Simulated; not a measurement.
Reaction (redistribution): `C[Si](N)(N)N` + `[NH2][InH][NH2]` → `C[SiH](N)N` + `[NH2][In]([NH2])[NH2]`

Computed with an electronic-structure code on PBE0-D4/def2-TZVP structures; ΔE is electronic, products minus reactants. CCSD(T)/CBS is the MP2 limit (def2-TZVPP, def2-QZVPP) plus CCSD(T) − MP2 in def2-TZVPP, frozen cores. Functionals use def2-TZVPP. def2 core potentials past Kr. For In outer-core shells are correlated without core-valence functions, which leaves a few kJ/mol of doubt a bond. One conformer a species, not always the lowest.

CCSD(T)/CBS gives +0.68 eV.

Another level gave +0.77 eV. Which?
A. BLYP-D4/def2-TZVPP
B. PBE0-D4/def2-TZVPP
C. BLYP/def2-TZVPP
D. LDA (SPW92)/def2-TZVPP

B. PBE0-D4 0.77, BLYP-D4 0.72, LDA (SPW92) 0.86, BLYP 0.64 eV.

Largest T1 diagnostic among the species: 0.015.

From PBE to PBE0 (25 % exact exchange), in def2-TZVPP and without D4, ΔE moves by +0.06 eV. In def2-TZVPP, CCSD(T) changes the Hartree–Fock value by −0.07 eV (the triples alone add −0.02 eV) and MP2 changes it by −0.09 eV.

CCSD(T)/CBS has its own doubt, a few kJ/mol and more with outer-core shells, so smaller differences from it don't rank the levels.

Wall times of runs on species here (8 to 14 atoms): BLYP-D4/def2-TZVPP single point (4 runs), 1 to 2.3 s each; PBE0-D4/def2-TZVP vibrational analysis (4 runs), 51 s to 2.9 min each. They ran on 2 to 4 threads of various Arm Neoverse and Intel Xeon processors (where recorded). Some hosts were shared, and the program was a development build.
